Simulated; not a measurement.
Valence configurations of Np I (all share [Rn]). All-electron calculation, scalar-relativistic Kohn-Sham, PBE, spin-unpolarised, spherical densities, finite nucleus; Fermi nuclear charge, rms radius 5.7436 fm. Program: a radial shooting solver on a logarithmic mesh with Libxc functionals. Energies are relative to 5f4 6d1 7s2; eigenvalues in eV.

valence              E (eV)    e(5f)   e(6d)   e(7p)   e(7s)
5f4 6d1 7s2           0.000   -4.289  -2.270       -  -4.297
5f4.5 6d1 7s1.5       0.363   -2.433  -1.667       -  -3.930
5f4 6d0.5 7s2 7p0.5   0.670   -5.513  -3.124  -1.565  -4.950
5f3.5 6d1.5 7s2       1.324   -5.865  -2.674       -  -4.494
5f5 6d1 7s1           1.407   -0.930  -1.214       -  -3.634
5f4 6d2 7s1           2.094   -3.487  -1.826       -  -3.984
5f3 6d2 7s2           3.254   -7.502  -3.074       -  -4.668
5f3 6d1 7s2 7p1       5.610  -10.151  -4.917  -2.055  -6.002
5f4 6d1 7p2           6.731   -7.007  -4.341  -2.344       -
5f2 6d3 7s2           9.038  -10.917  -3.865       -  -4.960

NIST lists [Rn] 5f4 6d1 7s2 as the ground configuration; this level of theory agrees among the configurations tried. The energies are those of spherical spin-averaged densities, not of single terms.

Cost: 10 timed runs behind this took 0.17 to 0.45 s of wall time each (median 0.19 s), on one thread of Intel Xeon Platinum 8375C. The hosts were shared with other jobs, which can slow a run.
